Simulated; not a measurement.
Reactions of CH6O2Si2, SMILES `O=CO[SiH2][SiH3]`.

Isolated molecules relaxed with PBE0-D4/def2-TZVP; ΔE leaves out vibrations. CBS: MP2 limit from def2 TZ/QZ plus the TZ coupled-cluster correction, frozen cores. This one scheme is used for every species. Functionals use def2-TZVPP. B3LYP here is the variant with VWN-RPA as its local correlation; programs differ in this. For Ga outer-core shells are correlated without core-valence functions, which leaves a few kJ/mol of doubt a bond. Scalar relativity is left out up to krypton. One conformer a species, not always the lowest.

```tsv
reaction	B3LYP-D4 (kJ/mol)	ωB97M-V (kJ/mol)	CCSD(T)/CBS(def2) (kJ/mol)
`O=CO[SiH2][SiH3]` + `[NH2][AlH2]` → `[NH2][AlH][SiH3]` + `O=CO[SiH3]`	-6	-5	-8
`O=CO[SiH2][SiH3]` + `CC(=O)O` → `CC(=O)O[SiH3]` + `O=CO[SiH3]`	-78	-82	-81
`O=CO[SiH2][SiH3]` + `CC(F)S` → `CC(F)S[SiH3]` + `O=CO[SiH3]`	-49	-53	-52
`O=CO[SiH2][SiH3]` + `[SH][GaH2]` → `O=C[S][GaH2]` + `O[SiH2][SiH3]`	40	47	39
`O=CO[SiH2][SiH3]` + `O[SiH2]S` → `O[SiH2]S[SiH2][SiH3]` + `O=CO`	16	16	15
`O=CO[SiH2][SiH3]` + `CBN` → `CBN[SiH3]` + `O=CO[SiH3]`	-34	-39	-39
`O=CO[SiH2][SiH3]` + `OC[SiH2]O` → `O=CO[SiH2]CO` + `O[SiH2][SiH3]`	4	5	4
`O=CO[SiH2][SiH3]` + CH₃SH → `CS[SiH2][SiH3]` + `O=CO`	20	21	20
`O=CO[SiH2][SiH3]` + `BNC` → `BN(C)[SiH2][SiH3]` + `O=CO`	45	43	42
`O=CO[SiH2][SiH3]` + `B1CO1` → `[SiH3]C1BO1` + `O=CO[SiH3]`	6	2	4
```

Largest T1 diagnostic: 0.016, for `O=C[S][GaH2]`.

Wall-clock times of runs on species here (5 to 15 atoms): PBE0-D4/def2-TZVPP single point (24 runs), 0.35 to 7 s each; B97M-V/def2-TZVPP single point (20 runs), 0.9 to 17 s each; PBE0-D4/def2-TZVP relaxation (24 runs), 2.7 to 87 s each; PBE0-D4/def2-TZVP vibrational analysis (20 runs), 7.5 s to 4.5 min each. They ran on 2 to 4 threads of various AMD EPYC, Arm Neoverse and Intel Xeon processors (where recorded). Some hosts were shared, and the program was a development build.
